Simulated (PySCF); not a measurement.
Be(Br)(Me) (CH3BeBr), SMILES [CH3][Be][Br]. Heavy atoms are numbered as in [Be:1]([Br:2])[CH3:3]. Hydrogens are named by the atom that carries them.

Geometry optimised at ωB97X-D3(BJ)/def2-TZVP.

Calculation: CAM-B3LYP/def2-TZVPD (PySCF).

ESP charges are fitted to the potential on shells at 1.4 to 2.0 van der Waals radii. Atomic charges (e), one atom of each kind:

| atom | IAO | meta-Löwdin | ESP fit |
|---|---|---|---|
| Be1 | 1.41 | 1.25 | 0.49 |
| Br2 | -0.74 | -0.66 | -0.26 |
| C3 (CH3) | -1.12 | -0.96 | -0.58 |
| H on C3 | 0.15 | 0.12 | 0.12 |
